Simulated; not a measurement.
All-electron atom: Nb2+ in [Ar] 3d10 4p6 4d3 5p2 (not the ground configuration). All-electron calculation, Dirac Kohn-Sham, BLYP, spin-unpolarised, spherical densities, finite nucleus; open shells are shared between the two j in proportion to 2j + 1; Fermi nuclear charge, rms radius 4.324 fm. Program: a radial shooting solver on a logarithmic mesh with Libxc functionals.

Unscreened Slater integrals over Kohn-Sham orbitals (eV). Large and small components are both included.

F0(5p3/2,5p3/2): 7.5474
F2(5p3/2,5p3/2): 4.0960
F0(5p3/2,5p1/2): 7.6150
G2(5p3/2,5p1/2): 4.1259
F0(5p3/2,4d5/2): 9.2092
F2(5p3/2,4d5/2): 3.0522
G1(5p3/2,4d5/2): 1.2612
G3(5p3/2,4d5/2): 1.1003
F0(5p3/2,4d3/2): 9.2188
F2(5p3/2,4d3/2): 3.0349
G1(5p3/2,4d3/2): 1.2360
G3(5p3/2,4d3/2): 1.0837
F0(5p1/2,5p1/2): 7.6852
F0(5p1/2,4d5/2): 9.3526
G3(5p1/2,4d5/2): 1.1717
F0(5p1/2,4d3/2): 9.3626
G1(5p1/2,4d3/2): 1.3381
F0(4d5/2,4d5/2): 15.314
F2(4d5/2,4d5/2): 7.7814
F4(4d5/2,4d5/2): 5.1278
F0(4d5/2,4d3/2): 15.365
F2(4d5/2,4d3/2): 7.8068
G2(4d5/2,4d3/2): 7.8044
G4(4d5/2,4d3/2): 5.1430
F0(4d3/2,4d3/2): 15.417
F2(4d3/2,4d3/2): 7.8332

The calculation behind this needed 0.11 s (wall time) on one thread (processor not recorded).
